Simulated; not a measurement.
Results of a calculation; reference values are marked as such.
Species: V V. Configuration: [Ar] 3d1 (the NIST ground configuration).

Level of theory: Dirac Kohn-Sham, PBE, spin-unpolarised, spherical densities, finite nucleus; open shells fill j = l - 1/2 first; Fermi nuclear charge, rms radius 3.6002 fm (a radial shooting solver on a logarithmic mesh with Libxc functionals).

Energy parts (eV):
part                      energy
total                 -25727.260
kinetic                26007.620
electron-nucleus      -60228.099
Hartree                 9680.415
exchange-correlation   -1187.196

Orbitals (lengths in bohr, moments of r in powers of bohr; <r^-3> diverges for s and p1/2; r(max) is where P^2 peaks):
orbital	occ.	eigenvalue (eV)	<r^-3>	<r^4>	<r>	r(max)
1s1/2	2	-5419.366	-	0.00009073	0.06644	0.04349
2s1/2	2	-659.5251	-	0.02211	0.3080	0.2557
2p1/2	2	-564.6838	-	0.01716	0.2722	0.2066
2p3/2	4	-557.5901	304.5	0.01776	0.2749	0.2089
3s1/2	2	-123.2396	-	1.500	0.9222	0.8104
3p1/2	2	-96.9863	-	1.957	0.9640	0.8255
3p3/2	4	-96.0740	39.42	2.011	0.9710	0.8316
3d3/2	1	-55.2320	3.744	4.033	1.080	0.8183
3d5/2	0	-55.1335	3.703	4.061	1.082	0.8199

The highest occupied level is 3d3/2 at -55.232 eV. The electron density at the nucleus is 9888 e/bohr^3. For comparison, the ionisation energy in NIST's Atomic Spectra Database is 65.282 eV (measured). In exact Kohn-Sham theory the highest level is minus the ionisation energy, but local and semilocal functionals leave it too shallow, through self-interaction and a potential that decays too fast; potentials with the right tail come closer. Summed over all electrons, <r^2> = 10.73 bohr^2, which gives a Langevin (diamagnetic) susceptibility term of -8.5 x 10^-6 cm^3/mol. The density falls to 0.001 e/bohr^3 at r = 2.54 bohr.

Beside tabulated values, note that spin-unpolarised runs miss the spin-polarisation part of the exchange energy of open shells.

Run time: the calculation behind this took 0.1 s of wall time on one thread (processor not recorded).
